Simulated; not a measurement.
Two members of one family (Cyclo-(X2SiS)n), computed with an electronic-structure code in the gas phase. Binding counts from free atoms in the multiplicity of their measured ground term, without zero-point energy. A dash marks a value that wasn't run or was left out as unsound. The structures are stationary points that may keep the symmetry of their start.

First: cyclo-(H2SiS)3 (singlet, charge 0, PBE-D4/def2-SVP geometry).

```
atom   x (Å)   y (Å)   z (Å)
 Si1   1.256   1.429  -0.017
  H2   0.798   1.798  -1.397
  H3   2.477   2.205   0.368
  S4   1.808  -0.669   0.042
 Si5   0.195  -1.484  -1.156
  H6   0.464  -1.386  -2.629
  H7   0.108  -2.925  -0.741
  S8  -1.672  -0.420  -0.869
 Si9  -1.459   0.118   1.222
 H10  -0.895  -1.038   1.994
 H11  -2.828   0.474   1.713
 S12  -0.250   1.899   1.469
```

```tsv
level	HOMO (eV)	LUMO (eV)	gap (eV)	vertical IE (eV)	vertical triplet (eV)	binding per atom (eV)
PBE-D4/def2-TZVP	-6.35	-1.69	4.66	8.77	4.57	3.35
r2SCAN-D4/def2-TZVP	-6.64	-1.40	5.24	–	4.92	3.36
B3LYP-D4/6-31G	-7.37	-1.29	6.08	–	–	2.81
B3LYP-D4/def2-TZVP	-7.25	-1.01	6.25	–	–	3.31
PBE0-D4/def2-TZVP	-7.51	-0.83	6.68	9.18	5.18	3.33
```

Second: cyclo-(Me2SiS)3 (singlet, charge 0, PBE-D4/def2-SVP geometry).

```xyz
30

Si    0.9324   -0.2878   -1.8008
C    -0.3376   -1.5423   -2.3965
C     2.0872    0.2434   -3.1869
S     2.1996   -1.1887   -0.2789
Si    1.0799   -0.8009    1.5451
C     1.5591    0.8819    2.2399
C     1.5198   -2.1925    2.7298
S    -1.0706   -0.9811    1.2359
Si   -1.5942    0.8611    0.2017
C    -3.1587    0.4664   -0.7663
C    -1.9056    2.2709    1.4097
S     0.0036    1.5557   -1.1010
H     0.1926   -2.4144   -2.8323
H    -0.9962   -1.0994   -3.1708
H    -0.9528   -1.9005   -1.5486
H     1.5073    0.6636   -4.0332
H     2.8021    1.0109   -2.8297
H     2.6667   -0.6284   -3.5532
H     1.3666    1.6774    1.4932
H     0.9916    1.1000    3.1682
H     2.6435    0.8809    2.4740
H     1.1909   -3.1705    2.3279
H     2.6189   -2.2297    2.8781
H     1.0356   -2.0308    3.7143
H    -2.9788   -0.3243   -1.5190
H    -3.5157    1.3757   -1.2919
H    -3.9574    0.1201   -0.0790
H    -2.1818    3.1937    0.8581
H    -1.0082    2.4842    2.0209
H    -2.7399    2.0054    2.0914
```

Estimate the same table for the second.


| level | HOMO (eV) | LUMO (eV) | gap (eV) | vertical IE (eV) | vertical triplet (eV) | binding per atom (eV) |
| --- | --- | --- | --- | --- | --- | --- |
| PBE-D4/def2-TZVP | -5.68 | -0.72 | 4.96 | 7.89 | 4.88 | 4.05 |
| r2SCAN-D4/def2-TZVP | -5.96 | -0.44 | 5.52 | – | 5.21 | 4.01 |
| B3LYP-D4/6-31G | -6.60 | -0.10 | 6.50 | – | – | 3.77 |
| B3LYP-D4/def2-TZVP | -6.62 | -0.02 | 6.59 | – | – | 3.98 |
| PBE0-D4/def2-TZVP | -6.85 | 0.17 | 7.02 | 8.35 | 5.43 | 4.01 |

Timing: 22 timed runs behind this (inputs of 12 to 30 atoms) needed 2.4 to 71 s of wall time each (median 9.5 s), on 2 threads of AMD EPYC 7R13, plus one NVIDIA H100 GPU for 11 of the runs. For example: B3LYP-D4/6-31G single point (2 runs), 2.4 to 4 s each on 2 threads, plus one NVIDIA H100 GPU for one of the runs; PBE-D4/def2-TZVP single point (6 runs), 4.5 to 14 s each on 2 threads, plus one NVIDIA H100 GPU for 3 of the runs; PBE0-D4/def2-TZVP single point (6 runs), 7.5 to 71 s each on 2 threads, plus one NVIDIA H100 GPU for 3 of the runs; PBE-D4/def2-SVP relaxation (2 runs), 18 to 29 s each on 2 threads, plus one NVIDIA H100 GPU for one of the runs. The times give a sense of scale, and aren't a controlled comparison. The hosts and some GPUs were shared with other jobs. The program was a development build.
